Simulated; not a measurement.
A nudged elastic band was laid between two geometries of C2H8FNOSi (14 atoms, charge 0, multiplicity 1).

Computed with an electronic-structure code, RKS PBE0-D4/cc-pVDZ.

```yaml
movable_images: 5
climbing_image: yes
spring: 5.0 eV/Å²
optimiser: quadratic models (default)
start_path: IDPP
force_threshold: 0.05 eV/Å
iteration_limit: 60
end_points: relaxed
```

First end point:

```xyz
14
Properties=species:S:1:pos:R:3
C -1.079 -1.209 1.427
O 0.168 -0.967 0.808
Si 0.551 0.491 0.056
N 2.185 0.502 -0.520
C -0.582 0.731 -1.447
F -1.917 0.655 -1.033
H -1.055 -2.220 1.861
H -1.912 -1.148 0.707
H -1.277 -0.488 2.243
H 0.384 1.623 1.024
H 2.906 0.589 0.193
H 2.446 -0.253 -1.151
H -0.411 -0.048 -2.213
H -0.419 1.712 -1.926
```

Last end point:

```xyz
14
Properties=species:S:1:pos:R:3
C -1.084 -1.209 1.424
O 0.159 -0.976 0.795
Si 0.550 0.486 0.054
N 2.188 0.499 -0.510
C -0.576 0.736 -1.452
F -1.911 0.655 -1.040
H -1.059 -2.215 1.870
H -1.921 -1.156 0.708
H -1.277 -0.479 2.232
H 0.377 1.612 1.029
H 2.455 -0.250 -1.145
H 2.903 0.582 0.209
H -0.403 -0.036 -2.223
H -0.414 1.721 -1.923
```

(1) Which bonds break or form, and what moves?

(2) What energy profile does the band end with?

(3) What is the geometry of the highest image?

(4) What are the harmonic wavenumbers there?

Results:

(1) No bond is made or broken. The dihedral O2–Si3–N4–H11 goes from -73 to 56°. The two ends are copies of one structure, up to a mirror image or an exchange of like atoms.

(2) The run converged. The highest image is number 3 of 0 to 6, 0.091 eV above the ends, which have the same energy within 2 meV. A vibrational analysis at the climbing image gives one clearly imaginary mode, 142i cm⁻¹: a first-order saddle point.

```csv
image,path coordinate (Å),energy (eV),dihedral O2–Si3–N4–H11 (°)
0,0.00,0.000,-73
1,1.08,0.055,-117
2,2.15,0.082,-170
3,3.23,0.091,134
4,3.61,0.053,95
5,3.99,0.009,70
6,4.37,0.000,56
```

(3) 
```xyz
14
Properties=species:S:1:pos:R:3:forces:R:3
C -1.250 -1.367 1.216 -0.01 0.00 0.00
O -0.016 -1.200 0.552 0.02 0.01 -0.01
Si 0.560 0.324 0.135 -0.01 0.01 0.02
N 2.210 0.157 -0.343 0.02 0.00 0.00
C -0.410 0.996 -1.351 0.01 -0.01 -0.01
F -1.762 1.028 -0.996 0.00 0.00 0.00
H -1.329 -2.417 1.534 0.00 0.00 0.00
H -2.101 -1.131 0.555 0.00 0.00 0.00
H -1.328 -0.727 2.115 0.00 0.00 0.00
H 0.328 1.219 1.321 0.00 0.00 0.01
H 2.539 0.613 -1.186 -0.01 0.00 0.00
H 2.946 0.117 0.353 -0.01 -0.01 0.00
H -0.297 0.342 -2.233 0.00 0.00 -0.01
H -0.103 2.017 -1.643 0.00 0.00 0.01
```

(4) 142i, 79, 84, 101, 139, 192, 243, 262, 288, 378, 651, 674, 764, 796, 855, 904, 908, 1057, 1145, 1171, 1203, 1226, 1299, 1442, 1462, 1468, 1479, 1554, 2172, 3015, 3040, 3093, 3102, 3133, 3609, 3708 cm⁻¹.

Run time: 3.1 min on 2 threads of AMD EPYC 9R14 (Zen 4), on a shared host, peak memory 0.34 GiB.
